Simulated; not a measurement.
Input (LC-wPBE/def2-TZVPD):

Input:
```yaml
crystal:
  periodic: [false, false, false]
  atoms:
    - {symbol: Cu, position_ang: [-0.00000000, -0.00000000, -0.05332008]}
    - {symbol: H, position_ang: [0.00000000, 0.00000000, 1.54628228]}
basis:
  gaussian:
    orbitals: def2-TZVPD
hamiltonian:
  xc: {name: LC-wPBE}
magnetization: {spin_polarized: true, initial_magnetization: 2}
output: {forces: true}
```

End of the output:

```
integrals: 0.01 GiB planned
520 factors; their error is unknown
integrals: 0.04 GiB planned
160 factors; integrals over basis functions are off by at most 7.2e-5 eV
mean field: 0.17 GiB planned
mean field evaluation 1: about -44647.3295 eV, gradient 1.8e1 eV
mean field evaluation 2: about -44645.8122 eV, gradient 4.1e1 eV
mean field evaluation 4: about -44648.1279 eV, gradient 5.9e-1 eV
mean field evaluation 8: about -44648.1413 eV, gradient 4.5e-2 eV
mean field evaluation 16: about -44648.1273 eV, gradient 1.1e-3 eV
mean field evaluation 32: about -44647.2317 eV, gradient 1.3e1 eV
mean field -44648.12726642 eV, -1640.7884134533 hartree, gradient 2.3e-5 eV, S^2 2.007680; 2 other end points of the search recorded, 0 dependent functions left out
the calculation of the forces begins
reference -44648.12726643 eV, -1640.7884134536 hartree; 16, 14 occupied and 41, 43 virtual orbitals, 520 factors
Total energy: -44648.12726643 eV, -1640.7884134536 hartree
Atom 0 at    -0.000000    -0.000000    -0.053320 Å, force    -0.000000    -0.000000     0.437029 eV/Å
Atom 1 at     0.000000     0.000000     1.546282 Å, force     0.000000     0.000000    -0.437029 eV/Å
Dipole moment:    -0.000000    -0.000000     0.170493 e Å
```

This is an excited triplet: at this geometry the singlet lies 2.53 eV lower at CCSD(T)/CBS(def2-TZVPPD,def2-QZVPPD).
